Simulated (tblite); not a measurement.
Run record: molecular-dynamics run, `C1CO[SiH2]OC1`.

Computed with GFN2-xTB (tblite), gas phase: Langevin dynamics at 300 K from the optimised GFN2-xTB geometry, time step 0.5 fs, friction 0.01 fs⁻¹, 2000 steps. The input is one job of a driver script: a line of settings, then coordinates in Å. «temperature» is in K, «steps» counts time steps and «every» is the stride of the printed frames; «frames» go on to single points.

Command:
```bash
OMP_NUM_THREADS=1 python probes_run.py task.json out
```

Input:
```
{"job": {"kind": "md", "xc": "GFN2-xTB", "basis": "xTB", "temperature": 300, "steps": 2000, "every": 50, "frames": 5}, "charge": 0, "multiplicity": 1}
C      1.177537     0.067993    -0.309917
C      0.350453     1.323550    -0.052471
O     -0.994151     1.159759    -0.412072
Si    -1.787650    -0.249588    -0.191551
O     -0.696024    -1.410419     0.161169
C      0.632695    -1.110792     0.489803
H      1.121413    -0.175665    -1.372523
H      2.216320     0.249068    -0.034661
H      0.410036     1.594041     1.010380
H      0.737471     2.160922    -0.643935
H     -2.692955    -0.101858     0.944713
H     -2.394084    -0.603886    -1.462043
H      1.220183    -2.013213     0.287462
H      0.698079    -0.890384     1.563479
```

Question: What does the run print? One trajectory will do; the random numbers aren't given.

Answer: 
```
t/fs     T/K      E/eV
    0.0   232.4   -556.98356
   25.0   131.7   -556.68314
   50.0   199.1   -556.68204
   75.0   221.2   -556.60054
  100.0   294.3   -556.61096
  125.0   282.2   -556.55580
  150.0   334.1   -556.58153
  175.0   313.5   -556.54699
  200.0   283.4   -556.24168
  225.0   319.5   -556.45584
  250.0   314.2   -556.55022
  275.0   246.5   -556.58330
  300.0   255.1   -556.49505
  325.0   275.2   -556.58964
  350.0   358.6   -556.52588
  375.0   374.4   -556.59310
  400.0   219.9   -556.51672
  425.0   293.1   -556.66949
  450.0   233.8   -556.49141
  475.0   235.7   -556.32001
  500.0   289.2   -556.35052
  525.0   355.8   -556.52596
  550.0   324.7   -556.47872
  575.0   411.4   -556.54570
  600.0   306.0   -556.37664
  625.0   326.3   -556.45022
  650.0   241.3   -556.35961
  675.0   300.5   -556.49233
  700.0   295.5   -556.58397
  725.0   290.1   -556.53164
  750.0   307.4   -556.65294
  775.0   216.1   -556.49613
  800.0   246.3   -556.42757
  825.0   312.5   -556.43562
  850.0   296.6   -556.51464
  875.0   352.6   -556.62317
  900.0   270.3   -556.60367
  925.0   231.2   -556.48643
  950.0   165.0   -556.45494
  975.0   126.7   -556.53480
 1000.0   304.7   -556.76885
```

E is the potential energy; T comes from the kinetic energy over all 3N coordinates.

Question: Sum up the printed frames.

Answer: 41 frames over 1000 fs. T runs from 127 K (975 fs) to 411 K (575 fs), with a mean of 278 K over all frames and 284 K from 500 fs on. E starts at -556.984 eV, peaks 0.742 eV above that at 200 fs, and averages 0.474 eV above it from 500 fs on.

Question: Give the last frame.

Answer: 0.11 Å rms from the start after alignment:
```
atom  x, y, z in Å  |  force x, y, z in eV/Å
C1      1.278   -1.178    0.194    0.848  -0.274  -0.146
C2      1.079    0.303    0.380    0.715   0.841   0.028
O3     -0.175    0.750   -0.009    0.114   0.643   0.041
Si4    -1.488   -0.178    0.055   -0.457  -0.559  -0.712
O5     -1.017   -1.645    0.553   -0.045  -0.602   0.914
C6      0.264   -1.958    1.025    0.456   0.991  -0.236
H7      1.191   -1.348   -0.889   -0.096  -0.399   0.359
H8      2.300   -1.411    0.537   -0.264  -0.119  -0.247
H9      1.292    0.608    1.431   -0.237  -0.136  -0.400
H10     1.800    0.836   -0.276   -0.110  -0.075   0.315
H11    -2.407    0.401    1.008   -0.175   0.131   0.092
H12    -1.942   -0.518   -1.316   -0.018   0.351   0.388
H13     0.371   -3.025    0.912    0.164  -0.441   0.074
H14     0.514   -1.645    2.076   -0.896  -0.354  -0.469
```

Question: Estimate the wall time. Hardware: Intel Xeon Platinum 8259CL at 2.50 GHz, one thread, no GPU, on a shared host. And the peak memory of the process?

Answer: About 16 s, with 0.18 GiB resident at the peak, the Python interpreter and its libraries included.
